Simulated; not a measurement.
The numbers below are computed, except where a source is named.
All-electron atom: neutral europium in [Kr] 4d10 4f7 5s1 5p6 6s2 7s1 (not the ground configuration).

Level of theory: Dirac Kohn-Sham, PBE, spin-unpolarised, spherical densities, point nucleus; open shells fill j = l - 1/2 first (a radial shooting solver on a logarithmic mesh with Libxc functionals).

Energy parts (eV):
| part | energy |
|---|---|
| total | -295256.30 |
| kinetic | 321083.29 |
| electron-nucleus | -724094.69 |
| Hartree | 114363.15 |
| exchange-correlation | -6608.05 |

Orbitals (lengths in bohr, moments of r in powers of bohr; <r^-3> diverges for s and p1/2; r(max) is where P^2 peaks):
orbital  occ.  eigenvalue (eV)   <1/r>      <r>   r(max)  <r^-3>  small-component weight
1s1/2       2        -48331.14   70.25  0.02232  0.01420       -                5.50e-02
2s1/2       2        -7939.790   16.73  0.09458  0.08071       -                1.21e-02
2p1/2       2        -7532.412   16.70  0.07907  0.06107       -                1.22e-02
2p3/2       4        -6884.320   14.82  0.08580  0.06680    9386                1.13e-02
3s1/2       2        -1753.524   6.088   0.2491   0.2290       -                3.82e-03
3p1/2       2        -1577.717   6.003   0.2388   0.2162       -                3.76e-03
3p3/2       4        -1445.595   5.528   0.2517   0.2283    1975                3.52e-03
3d3/2       4        -1141.647   5.404   0.2235   0.1818   330.7                3.40e-03
3d5/2       6        -1112.898   5.286   0.2276   0.1852   295.1                3.33e-03
4s1/2       2        -355.0645   2.537   0.5663   0.5279       -                1.20e-03
4p1/2       2        -287.1910   2.430   0.5795   0.5330       -                1.13e-03
4p3/2       4        -258.0965   2.270   0.6088   0.5590   435.8                1.04e-03
4d3/2       4        -146.4424   2.049   0.6487   0.5689   61.51                8.80e-04
4d5/2       6        -141.2268   2.009   0.6591   0.5774   54.16                8.57e-04
4f5/2       6         -11.5637   1.445   0.9205   0.5905   7.145                4.82e-04
4f7/2       1         -10.9302   1.427   0.9344   0.5956   6.884                4.73e-04
5s1/2       1         -52.8469  0.9753    1.365    1.229       -                2.57e-04
5p1/2       2         -34.2812  0.8626    1.527    1.339       -                2.05e-04
5p3/2       4         -30.2553  0.8072    1.616    1.413   59.63                1.84e-04
6s1/2       2          -7.0273  0.3477    3.643    3.220       -                3.87e-05
6p1/2       0          -3.7098  0.2757    4.595    3.887       -                2.46e-05
6p3/2       0          -3.3227  0.2590    4.891    4.099   5.741                2.21e-05
7s1/2       1          -1.3419  0.1275    9.603    8.954       -                5.69e-06

The highest occupied level is 7s1/2 at -1.342 eV. The configuration is held as typed, so some empty levels lie below it. The density falls to 0.001 e/bohr^3 at r = 4.92 bohr.

Cost: the calculation behind this took 0.17 s on one thread (processor not recorded).
